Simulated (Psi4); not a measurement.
Cl₄Ge, charge +2, triplet, at a GFN2-xTB geometry of the parent state (a state made from the parent by changing its charge; the spin is typed, not shown lowest). The geometry is a see-saw with two long and two short Ge–Cl bonds, not the regular tetrahedron of neutral GeCl₄, and it wasn't relaxed for this charge and spin.

Here is a job for Psi4.
```
memory 2 GB

molecule {
2 3
Cl   -0.55196530   -1.48824049   -1.97305168
Ge   -0.28089469   -0.23175313    0.12175552
Cl    1.94101718   -0.52392143    0.20795236
Cl   -0.42264221    1.77666194   -0.86610129
Cl   -0.43766672    0.67174117    2.40201375
}

set {
  basis def2-tzvp
  reference uks
}

energy('tpss')
print_variables()
```

Question: What is the computed total energy (TPSS/def2-TZVP (Psi4))?

Answer: -3917.0297 Eh

Question: Estimate the <S^2> that TPSS/def2-TZVP returns for this input.

Answer: 2.006

Question: What is the computed number of basis functions (TPSS/def2-TZVP)?

Answer: 196

Question: Give the nuclear repulsion energy, which depends on the geometry alone.

Answer: 743.7193 Eh

These values belong to the state on which the SCF converged, which isn't shown to be the lowest.
